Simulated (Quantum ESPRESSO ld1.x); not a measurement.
The mean radii <r> (bohr) of the occupied orbitals of an atom or ion are listed with their occupations. Method: Dirac Kohn-Sham, revPBE, spin-unpolarised, spherical densities, point nucleus; computed with ld1.x of Quantum ESPRESSO 7.5.

| orbital | occ. | <r> |
|---|---|---|
| 1s1/2 | 2 | 0.01408 |
| 2s1/2 | 2 | 0.05841 |
| 2p1/2 | 2 | 0.04745 |
| 2p3/2 | 4 | 0.05742 |
| 3s1/2 | 2 | 0.1520 |
| 3p1/2 | 2 | 0.1430 |
| 3p3/2 | 4 | 0.1610 |
| 3d3/2 | 4 | 0.1390 |
| 3d5/2 | 6 | 0.1443 |
| 4s1/2 | 2 | 0.3314 |
| 4p1/2 | 2 | 0.3303 |
| 4p3/2 | 4 | 0.3663 |
| 4d3/2 | 4 | 0.3643 |
| 4d5/2 | 6 | 0.3752 |
| 4f5/2 | 6 | 0.3676 |
| 4f7/2 | 8 | 0.3731 |
| 5s1/2 | 2 | 0.6980 |
| 5p1/2 | 2 | 0.7289 |
| 5p3/2 | 4 | 0.8078 |
| 5d3/2 | 4 | 0.9135 |
| 5d5/2 | 6 | 0.9418 |
| 6s1/2 | 2 | 1.534 |
| 6p1/2 | 2 | 1.712 |
| 6p3/2 | 4 | 1.928 |
| 7s1/2 | 2 | 3.728 |
| 6d3/2 | 1 | 2.796 |

Name the element and its charge. Open shells, if any, fill j = l - 1/2 first.

Answer. Z = 90, thorium, charge +1: Th+ in [Rn] 6d1 7s2. The 1s radius gives Z: for a bare nucleus <r> = (2 gamma + 1)/(2Z) with gamma = sqrt(1 - (Z/c)^2), 0.01393 bohr for Z = 90, and screening makes it slightly larger (0.01408 here). The occupations add up to 89, and the charge is Z minus that.

Run time: the run behind this needed 3 s (wall time) on one thread (processor not recorded).
